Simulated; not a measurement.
The same redistribution along the group Mg, Zn, Cd.

Program: an electronic-structure code. Geometries: PBE0-D4/def2-TZVP. ΔE: electronic, gas phase. CCSD(T)/CBS is the MP2 limit (def2-TZVPP, def2-QZVPP) plus CCSD(T) − MP2 in def2-TZVPP, frozen cores. DFT in def2-TZVPP. def2 core potentials past Kr. For Cd, Mg outer-core shells are correlated without core-valence functions, which leaves a few kJ/mol of doubt a bond. Scalar relativity is left out up to krypton. One conformer a species, not always the lowest.

| reaction | CCSD(T)/CBS(def2) (eV) |
| --- | --- |
| `C[O][Mg][F]` + `O[BH][AlH][F]` → `C[O][Mg][OH]` + `F[BH][AlH][F]` | ? |
| `C[O][Zn][F]` + `O[BH][AlH][F]` → `C[O][Zn][OH]` + `F[BH][AlH][F]` | 0.38 |
| `C[O][Cd][F]` + `O[BH][AlH][F]` → `C[O][Cd][OH]` + `F[BH][AlH][F]` | 0.35 |

Problem. Fill in the missing values. (Best estimate.)

Solution. The program gave: `C[O][Mg][F]` + `O[BH][AlH][F]` → `C[O][Mg][OH]` + `F[BH][AlH][F]`: +0.67 eV.

Largest T1 diagnostic: 0.018, for `C[O][Cd][F]`.

Wall-clock times of runs on species here: PBE0-D4/def2-TZVP vibrational analysis (7 runs), 47 s to 2.3 min each. They ran on 2 to 4 threads of various AMD EPYC and Arm Neoverse processors (where recorded). Some shared hosts; development build.
